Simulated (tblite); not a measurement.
ClGe, charge +1, singlet, geometry from GFN2-xTB (a state made from the parent by changing its charge); GFN1-xTB (tblite).

Here is a job for tblite.
```
$ tblite run mol.xyz --method gfn1 --charge 1 --spin 0 --efield 0,0,0.1 --json tblite.json --no-restart

# file mol.xyz
2

Cl    -0.00000000    -0.00000000    -1.31702698
Ge     0.00000000     0.00000000     0.69967058
```

Problem. Predict the main parts of the log of this tblite run.

Solution. 
```
xTB calculator
 | screened Coulomb repulsion
 | Coulomb electrostatics
 |  * isotropic Klopman-Ohno-Mataga-Nishimoto electrostatics
 |  * onsite third-order electrostatics
 | DFT-D3(BJ) dispersion correction
 | Interactions (1)
 | [1] electric field

halogen bonding energy    0.0000000000000E+00 Eh
repulsion energy          1.3506008573391E-02 Eh
dispersion energy        -4.1524061389267E-04 Eh
interaction energy        0.0000000000000E+00 Eh
number of electrons       1.0000000000000E+01 e
integral cutoff           4.0000000000000E+01 bohr

------------------------------------------------------------
  cycle        total energy    energy error   density error
------------------------------------------------------------
      1     -5.436629587083  -5.4497204E+00   4.0853522E-01
      2     -5.464759397623  -2.8129811E-02   2.1169425E-01
      3     -5.467795532199  -3.0361346E-03   1.1409570E-01
      4     -5.478075509673  -1.0279977E-02   1.9709567E-02
      5     -5.477947238394   1.2827128E-04   1.8440460E-02
      6     -5.478094147430  -1.4690904E-04   3.5543106E-03
      7     -5.478105096177  -1.0948747E-05   1.9741060E-04
      8     -5.478105107107  -1.0930863E-08   1.3048611E-04
      9     -5.478105113920  -6.8122752E-09   2.1921362E-06
------------------------------------------------------------

electronic energy        -5.4911958818793E+00 Eh
total energy             -5.4781051139198E+00 Eh

Post processing:
 | Mayer-Wiberg bond orders

[Info] JSON dump of results written to 'tblite.json'
```
